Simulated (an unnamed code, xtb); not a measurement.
C4H5FO2Si: which of two isomers lies lower

Structure a: `O=C1CC([SiH2]F)=CO1`, a singlet. Structure b: `O=C1OCC=C1[SiH2]F`, a singlet. Both are isolated molecules in the gas phase, relaxed with B3LYP/def2-SVP; the shapes shown needn't be the lowest conformers.

a (Å):

```csv
atom,x (Å),y (Å),z (Å)
C,-0.0015,0.1761,1.6043
C,-0.3817,1.5704,1.1070
C,0.5138,1.7670,-0.0951
C,1.2441,0.6411,-0.1983
F,1.8015,2.8021,-2.3444
O,-0.4136,-0.4550,2.5260
O,0.9870,-0.3090,0.7563
Si,0.6590,3.2075,-1.2513
H,-1.4613,1.5909,0.8786
H,-0.2204,2.3003,1.9191
H,1.0987,4.4429,-0.5484
H,-0.6137,3.4690,-1.9761
H,2.0096,0.3643,-0.9228
```

b (Å):

```yaml
atoms:
  - { symbol: C, position_ang: [-1.1491, 1.0712, -1.3096] }
  - { symbol: C, position_ang: [-1.0894, 2.3449, 0.5893] }
  - { symbol: C, position_ang: [-0.2458, 1.1198, 0.7909] }
  - { symbol: C, position_ang: [-0.2766, 0.3665, -0.3222] }
  - { symbol: F, position_ang: [1.4009, -1.6215, 0.6960] }
  - { symbol: O, position_ang: [-1.4416, 0.7406, -2.4258] }
  - { symbol: O, position_ang: [-1.6021, 2.2269, -0.7280] }
  - { symbol: Si, position_ang: [0.5726, -1.2605, -0.6646] }
  - { symbol: H, position_ang: [-0.5047, 3.2787, 0.6797] }
  - { symbol: H, position_ang: [-1.9250, 2.4045, 1.3107] }
  - { symbol: H, position_ang: [0.2960, 0.9070, 1.7152] }
  - { symbol: H, position_ang: [-0.4131, -2.3409, -0.9136] }
  - { symbol: H, position_ang: [1.5393, -1.1388, -1.7834] }
```

Task: Which of the two would you expect CCSD(T)/def2-SVP + ΔMP2/def2-TZVPP electronic energies to favour?

Result: Structure b; the calculation gives E(b) − E(a) = −10.6 kJ/mol.

How the difference moves with the method:

```csv
level,geometry,E(b) − E(a) (kJ/mol),departure from the last row (kJ/mol),"job, with rough time for the two"
GFN2-xTB,GFN2-xTB,+6.8,+17.4,optimisation
HF/STO-3G,GFN2-xTB,+7.8,+18.4,"single point, 0.4 s"
r2SCAN-D4/def2-SVP,GFN2-xTB,−10.0,+0.6,"single point, 3.6 s"
B3LYP/def2-SVP,B3LYP/def2-SVP,−8.9,+1.7,"optimisation, 38 s"
HF/def2-SVP,B3LYP/def2-SVP,−17.5,−6.9,part of the CCSD(T) run
MP2/def2-SVP,B3LYP/def2-SVP,−5.6,+5.0,part of the CCSD(T) run
CCSD(T)/def2-SVP,B3LYP/def2-SVP,−7.3,+3.3,single point
CCSD(T)/def2-SVP + ΔMP2/def2-TZVPP,B3LYP/def2-SVP,−10.6,,"single point, 86 s"
```

As drawn, both hold the same kinds of bond in the same numbers.

GFN2-xTB, HF/STO-3G put the two in the other order. The largest departure from CCSD(T)/def2-SVP + ΔMP2/def2-TZVPP is that of HF/STO-3G, 18.4 kJ/mol. The last row adds to CCSD(T) the change of the MP2 difference between the two basis sets, here −3.3 kJ/mol.

With thermal terms from frequencies at re-optimised GFN2-xTB minima (ideal gas, soft modes damped towards free rotors, one conformer each, 298.15 K, 1 atm): on the last row, ΔE + ΔZPE = −10.5, ΔH = −10.4, ΔG = −10.7 kJ/mol.

The correlated steps freeze 12 core orbitals. Codes used: unnamed code, xtb 6.7.1; the last row on 4 threads of Arm Neoverse V1 on a shared host.

Wall times with 13 atoms in the input: unnamed code (10 runs), 0.2 to 35 s each. They ran on 4 threads of Arm Neoverse V1. Each time covers all that its run computed. The machines were shared, and the unnamed code was a development build.
